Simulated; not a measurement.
Reactions of C₃H₉NS (`CSC(C)N`).

Gas-phase electronic energies from the program, PBE0-D4/def2-TZVP geometries. CCSD(T)/CBS adds triple-zeta CCSD(T) − MP2 to the extrapolated MP2 energy (def2 sets, frozen cores). This one scheme is used for every species. DFT in def2-TZVPP. For Ga, Se outer-core shells are correlated without core-valence functions, which leaves a few kJ/mol of doubt a bond. Scalar relativity is left out up to krypton. Each species was taken in one conformer, which may not be the lowest.

```json
{"reaction": "`CSC(C)N` + `N[SiH2][GaH2]` → `CN[SiH2][GaH2]` + `CSCN`", "PBE0-D4 (kJ/mol)": "46", "B2PLYP (kJ/mol)": "46", "ωB97X-V (kJ/mol)": "46", "CCSD(T)/CBS(def2) (kJ/mol)": "51"}
{"reaction": "`CSC(C)N` + H₂ → `CCSC` + NH₃", "PBE0-D4 (kJ/mol)": "-76", "B2PLYP (kJ/mol)": "-81", "ωB97X-V (kJ/mol)": "-76", "CCSD(T)/CBS(def2) (kJ/mol)": "-77"}
{"reaction": "`CSC(C)N` + `C[SeH]` → dimethyl selenide + `CC(N)S`", "PBE0-D4 (kJ/mol)": "10", "B2PLYP (kJ/mol)": "7", "ωB97X-V (kJ/mol)": "8", "CCSD(T)/CBS(def2) (kJ/mol)": "7"}
{"reaction": "`CSC(C)N` + H–F → `CC(N)F` + CH₃SH", "PBE0-D4 (kJ/mol)": "3", "B2PLYP (kJ/mol)": "-6", "ωB97X-V (kJ/mol)": "-8", "CCSD(T)/CBS(def2) (kJ/mol)": "11"}
{"reaction": "`CSC(C)N` + `NBS` → `CNBS` + `CSCN`", "PBE0-D4 (kJ/mol)": "41", "B2PLYP (kJ/mol)": "40", "ωB97X-V (kJ/mol)": "41", "CCSD(T)/CBS(def2) (kJ/mol)": "45"}
{"reaction": "`CSC(C)N` + `CCBO` → `CCCBO` + `CC(N)S`", "PBE0-D4 (kJ/mol)": "6", "B2PLYP (kJ/mol)": "6", "ωB97X-V (kJ/mol)": "4", "CCSD(T)/CBS(def2) (kJ/mol)": "3"}
{"reaction": "`CSC(C)N` + H₂O → `CC(N)O` + CH₃SH", "PBE0-D4 (kJ/mol)": "24", "B2PLYP (kJ/mol)": "16", "ωB97X-V (kJ/mol)": "15", "CCSD(T)/CBS(def2) (kJ/mol)": "28"}
```

Largest T1 diagnostic: 0.012, for `N[SiH2][GaH2]`.

Wall-clock times of runs on species here (2 to 14 atoms): PBE0-D4/def2-TZVPP single point (19 runs), 0.05 to 6 s each on 2 to 4 threads; PBE0-D4/def2-TZVP vibrational analysis (17 runs), 0.15 s to 4 min each on 2 to 4 threads, plus one NVIDIA H100 GPU for one of the runs. They ran on various AMD EPYC, Arm Neoverse and Intel Xeon processors (where recorded). Some hosts and some GPUs were shared, so the times are rough. The program was a development build.
